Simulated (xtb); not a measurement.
C$_{5}$H$_{7}$O (SMILES O=C1[CH]CCC1), doublet, geometry from GFN2-xTB.

Input for xtb:
```
$ xtb mol.xyz --gfn 2 --chrg 0 --uhf 1 --json

# file mol.xyz
13

O     -1.82573338    -0.64971205     0.89879988
C     -0.77375909    -0.31313800     0.37082882
C      0.47307306    -0.99544363     0.42351030
C      1.51669687    -0.29946568    -0.34396356
C      0.93352357     1.09690470    -0.61562325
C     -0.58130129     0.92105097    -0.50503971
H      0.62167536    -1.93475276     0.92596102
H      2.47468566    -0.27317861     0.18213016
H      1.70193143    -0.83356765    -1.28581745
H      1.28222283     1.78856572     0.15238514
H      1.23813668     1.48806895    -1.58492652
H     -1.03318178     0.71800635    -1.47861491
H     -1.08900190     1.78510426    -0.07979190
```

What total energy does xtb with GFN2-xTB give?

-18.2778 Eh

What dipole moment does GFN2-xTB give?

4.66 D

Predict the partial charges in atom order from GFN2-xTB.

O1 -0.39, C2 0.22, C3 -0.04, C4 -0.06, C5 -0.06, C6 -0.09, H7 0.06, H8 0.07, H9 0.08, H10 0.05, H11 0.04, H12 0.06, H13 0.06
